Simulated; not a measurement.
The gradient vanishes at this geometry of [GaCl3]+.

```xyz
4

Ga     0.0198     0.2984    -0.1138
Cl    -1.4339    -1.3353     0.0447
Cl     0.1475     2.2187    -0.8472
Cl     1.2667    -1.1819     0.9164
```
Charge +1, spin multiplicity 2.

Q: Minimum or saddle, according to B3LYP (VWN5)/def2-TZVP, unrestricted?

A: Minimum. Modes (cm⁻¹): 89, 108, 146, 295, 358, 526. No other multiplicity that converged ends lower. At this point <S²> = 0.76.
